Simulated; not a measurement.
Program: an electronic-structure code.

Input file:

```yaml
crystal:
  periodic: [false, false, false]
  atoms:
    - { symbol: O, position_ang: [-1.542491, 0.477371, -0.123294] }
    - { symbol: C, position_ang: [-0.946387, -0.80677, 0.366351] }
    - { symbol: "N", position_ang: [0.412159, -0.608888, 0.906245] }
    - { symbol: Si, position_ang: [1.442976, 0.383748, -0.233632] }
    - { symbol: O, position_ang: [0.607528, 1.821168, -0.68693] }
    - { symbol: H, position_ang: [-2.344409, 0.22855, -0.710665] }
    - { symbol: H, position_ang: [-0.941233, -1.594897, -0.423518] }
    - { symbol: H, position_ang: [-1.607305, -1.200726, 1.187013] }
    - { symbol: H, position_ang: [0.293021, 0.029157, 1.725137] }
    - { symbol: H, position_ang: [2.652979, 0.700074, 0.411649] }
    - { symbol: H, position_ang: [1.738974, -0.531505, -1.404462] }
    - { symbol: H, position_ang: [-0.383179, 1.513679, -0.587054] }
basis:
  gaussian: { orbitals: STO-3G }
hamiltonian:
  xc: b3lyp
md:
  timestep: 0.5
  n_steps: 25
  ensemble: nve
  temperature: 400.0
  initial_velocities: maxwell_boltzmann
  seed: 919463
  dt: 0.5
```

Run as:

```bash
$ dft run input.yaml --threads 1 --pin off --max-ram 2048MiB --backend cpu --events-out ev --progress --plain --runs-dir out
```

Task: What happens when this is run?

Result: The input was rejected before any iteration.

```
Error: YAML parse error: error: line 27 column 3: unknown field `dt`, expected one of timestep, n_steps, ensemble, temperature, temperature_schedule, friction, pressure, stress_2d, fix_cell, beads, quantum_up_to, nose_hoover, initial_velocities, initial_site_velocities, seed, constraints, density_extrapolation, masses
  --> <input>:27:3
   |
25 |   initial_velocities: maxwell_boltzmann
26 |   seed: 919463
27 |   dt: 0.5
   |   ^ unknown field `dt`, expected one of timestep, n_steps, ensemble, temperature, temperature_schedule, friction, pressure, stress_2d, fix_cell, beads, quantum_up_to, nose_hoover, initial_velocities, initial_site_velocities, seed, constraints, density_extrapolation, masses
```

The B3LYP/STO-3G dynamics run behind this (12 atoms in its input) lasted 0.02 s of wall time on one thread of Arm Neoverse V1. The host was shared with other jobs. The program was a development build.
